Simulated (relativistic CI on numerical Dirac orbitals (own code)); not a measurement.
## Slater and spin-orbit integrals, Og⁴⁷⁺

Computed by Dirac-Coulomb-Breit CI, orbitals from a KLI potential per configuration, model QED, unscaled Slater integrals (own radial code, finite nucleus).

Slater integrals F^k, G^k are unscaled and averaged over j, outside the closed core [Kr] 4d10 4f14; ζ comes from projecting the Hamiltonian with its Breit term on Σ l·s of the shell.

- 5s2 5p6 5d3: F^2(5d,5d) = 217970, F^4(5d,5d) = 151280, ζ(5d) = 180840 cm⁻¹; <r>(5d) = 0.4706, <r^2>(5d) = 0.2497 (bohr units).
- 5s2 5p6 5d2 5f: F^2(5d,5d) = 217930, F^4(5d,5d) = 151240, ζ(5d) = 181060, F^2(5d,5f) = 212030, F^4(5d,5f) = 145690, G^1(5d,5f) = 258140, G^3(5d,5f) = 168130, G^5(5d,5f) = 124070, ζ(5f) = 35650 cm⁻¹; <r>(5d) = 0.4706, <r^2>(5d) = 0.2497, <r>(5f) = 0.4835, <r^2>(5f) = 0.2654 (bohr units).
- 5s2 5p5 5d4: ζ(5p) = 1.9759e+06, F^2(5d,5d) = 218050, F^4(5d,5d) = 151330, F^2(5p,5d) = 223130, G^1(5p,5d) = 268480, G^3(5p,5d) = 172510, ζ(5d) = 181520 cm⁻¹; <r>(5p) = 0.4338, <r^2>(5p) = 0.212, <r>(5d) = 0.4704, <r^2>(5d) = 0.2495 (bohr units).

(1) Give the Racah parameters of the d shell in 5s2 5p6 5d3.

Averages of the first 10 configurations, taken without configuration mixing, which lowers the lowest level and can move excited configurations by several eV; other configurations of the list can lie among them:

```csv
Configuration,Parity,States,Average energy above the lowest level (eV)
5s2 5p6 5d3,even,120,103.3
5s2 5p6 5d2 5f,odd,630,374.8
5s2 5p5 5d4,odd,1260,454.2
5s2 5p6 5d2 5g,even,810,620.9
5s2 5p6 5d2 6s,even,90,460.3
5s 5p6 5d4,even,420,834.4
5s2 5p6 5d 5f 6s,odd,280,733.0
5s2 5p6 5d2 6p,odd,270,635.2
5s2 5p6 5d 5f 5g,odd,2520,892.8
5s 5p6 5d3 5f,odd,3360,1104.3
```

Answers

(1) B = F²/49 − 5F⁴/441 = 2733 cm⁻¹ and C = 35F⁴/441 = 12006 cm⁻¹.

Cost: the run behind this took 2.9 s (wall time) on one thread of Intel Xeon 6975P-C (Granite Rapids). The host was shared with other jobs, which can slow a run.
